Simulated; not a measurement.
Program: an electronic-structure code. Geometries: PBE0-D4/def2-TZVP. ΔE: electronic, gas phase. CCSD(T)/CBS is the MP2 limit (def2-TZVPP, def2-QZVPP) plus CCSD(T) − MP2 in def2-TZVPP, frozen cores. This one scheme is used for every species. Functionals use def2-TZVPP. Elements past krypton have def2 core potentials. For Sn outer-core shells are correlated without core-valence functions, which leaves a few kJ/mol of doubt a bond.

Reaction (formal hydrolysis of the Sn–C bond): `C[CH]([SiH3])[SnH3]` + H₂O → `[OH][SnH3]` + `CC[SiH3]`

| species | ωB97X-V energy (Eh) |
| --- | --- |
| `C[CH]([SiH3])[SnH3]` | -585.94561 |
| H₂O | -76.43446 |
| `[OH][SnH3]` | -291.90814 |
| `CC[SiH3]` | -370.48611 |

Work out ΔE.

ΔE = (-291.90814) + (-370.48611) − (-585.94561) − (-76.43446) = -0.01418 Eh = -37.2 kJ/mol. CCSD(T)/CBS gives -23.6 kJ/mol.

Largest T1 diagnostic among the species: 0.014.

The D4 term adds +13.4 kJ/mol with B3LYP and +7.5 kJ/mol with PBE0; it sums over pairs of atoms, weighted by their polarisabilities, and B3LYP, whose exchange is more repulsive, gets the larger term. In def2-TZVPP, CCSD(T) changes the Hartree–Fock value by +30.7 kJ/mol (the triples alone add +3.4 kJ/mol) and MP2 changes it by +35.8 kJ/mol. From PBE to PBE0 (25 % exact exchange), in def2-TZVPP and without D4, ΔE moves by +3.3 kJ/mol.

B3LYP here is the variant with VWN-RPA as its local correlation; programs differ in this.

Wall-clock times of runs on species here (3 to 14 atoms): PBE0-D4/def2-TZVPP single point (4 runs), 0.2 to 3 s each on 2 to 4 threads, plus one NVIDIA H100 GPU for one of the runs; CCSD(T)/def2-QZVPP single point (2 runs), 1.4 s to 1.9 min each on 2 to 4 threads. They ran on AMD EPYC 7R13 or Arm Neoverse V1 (where recorded). Some hosts and some GPUs were shared with other jobs. The program was a development build.
